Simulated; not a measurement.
These are the eigenvalues of the occupied orbitals of an atom or ion with whole-number occupations (hartree). All-electron calculation, Dirac Kohn-Sham, LDA (Slater exchange, Perdew-Wang correlation), spin-unpolarised, spherical densities, finite nucleus; Fermi nuclear charge, rms radius of each element as measured or else 0.836 A^(1/3) + 0.57 fm. Program: a radial shooting solver on a logarithmic mesh with Libxc functionals.

1s1/2: -6370.510
2s1/2: -1271.501
2p1/2: -1236.998
2p3/2: -912.7811
3s1/2: -336.8743
3p1/2: -320.1283
3p3/2: -242.4123
3d3/2: -215.9892
3d5/2: -202.0912
4s1/2: -93.92785
4p1/2: -85.83906
4p3/2: -64.02365
4d3/2: -51.33191
4d5/2: -47.67298
4f5/2: -30.96213
4f7/2: -29.90246
5s1/2: -23.27720
5p1/2: -19.73927
5p3/2: -13.65905
5d3/2: -8.48931
5d5/2: -7.61236
6s1/2: -3.82595
6p1/2: -2.63491
5f5/2: -1.65157
6p3/2: -1.51052
5f7/2: -1.48617
7s1/2: -0.29171
6d3/2: -0.24431
6d5/2: -0.17302

Which element is it, and in what charge state? The configuration may be excited. Open shells, if any, are shared by 2j + 1.

Answer. Z = 108, hassium, charge 0: Hs in [Rn] 5f14 6d6 7s2. The list shows which subshells hold electrons but not how many an open one holds; the 1s level, -6370.5 hartree, gives Z - s = 112.9 by -(Z - s)^2/2, which with screening and relativity narrows Z to a few neighbours, and the depths of the outer levels then fix element, charge and occupations together.

The calculation behind this needed 0.34 s (wall time) on one thread (processor not recorded).
